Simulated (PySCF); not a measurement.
How the method moves the HOMO and LUMO of `CC(=O)c1ccoc1`

Species: C6H6O2.
Geometry (PBE0-D3(BJ)/def2-SVP, Å), atoms numbered from 1 in this order:
```
atom  x, y, z in Å
C1    -2.094   -0.243   -0.486
C2    -1.163    0.726    0.197
O3    -1.562    1.746    0.715
C4     0.274    0.376    0.208
C5     0.959   -0.758   -0.350
C6     2.273   -0.582   -0.050
O7     2.448    0.565    0.647
C8     1.249    1.137    0.799
H9    -2.024   -1.239   -0.020
H10   -1.818   -0.360   -1.546
H11   -3.124    0.129   -0.412
H12    0.528   -1.590   -0.902
H13    3.171   -1.160   -0.253
H14    1.206    2.078    1.342
```

Basis pcSseg-1 throughout (PySCF), one geometry. Isolated species at its PBE0-D3(BJ)/def2-SVP geometry (one conformer only).

Question: How do the orbital energies, the gap and the dipole change with the method?

Answer: 
| method | kind | HOMO (eV) | LUMO (eV) | gap (eV) | μ (D) | SCF cycles |
| --- | --- | --- | --- | --- | --- | --- |
| PBE | GGA | -5.69 | -2.19 | 3.50 | 3.04 | 17 |
| BP86 | GGA | -5.82 | -2.29 | 3.52 | 3.08 | 18 |
| KT2 | GGA | -5.91 | -2.16 | 3.75 | 3.03 | 17 |
| B3LYP | global hybrid | -6.91 | -1.43 | 5.48 | 3.16 | 15 |
| PBE0 | global hybrid | -7.13 | -1.22 | 5.91 | 3.17 | 15 |
| mPW1PW91 | global hybrid | -7.16 | -1.24 | 5.91 | 3.19 | 15 |
| CAM-B3LYP | range-separated hybrid | -8.39 | -0.04 | 8.35 | 3.19 | 14 |
| LC-wPBE | range-separated hybrid | -9.73 | 1.09 | 10.82 | 3.16 | 15 |

The HOMO spans 4.05 eV, from PBE down to LC-wPBE, and the gap runs from 3.50 eV (PBE) to 10.82 eV (LC-wPBE). Over the methods PBE (0 %), BP86 (0 %), KT2 (0 %), B3LYP (20 %), PBE0 (25 %), mPW1PW91 (25 %), a straight line through the gap against the share of exact exchange rises by 0.93 eV for each 10 % (correlation coefficient 0.997). The dipole ranges from 3.03 D (KT2) to 3.19 D (CAM-B3LYP). This basis has no diffuse functions.

The vertical ΔSCF ionisation energy at B3LYP/def2-SVPD is 9.16 eV; −ε(HOMO) comes closest to it with LC-wPBE (9.73 eV).

Run times: 9 timed runs behind this (inputs of 14 atoms) took 17 s to 3.2 min of wall time each (median 24 s), on one thread (processor not recorded). For example: PBE0/pcSseg-1 NMR shielding, 17 s; B3LYP/pcSseg-1 NMR shielding, 18 s; CAM-B3LYP/pcSseg-1 NMR shielding, 23 s; PBE/pcSseg-1 NMR shielding, 28 s; BP86/pcSseg-1 NMR shielding, 29 s; TDDFT B3LYP/def2-SVPD, 3.2 min. Each time covers all that its run computed.
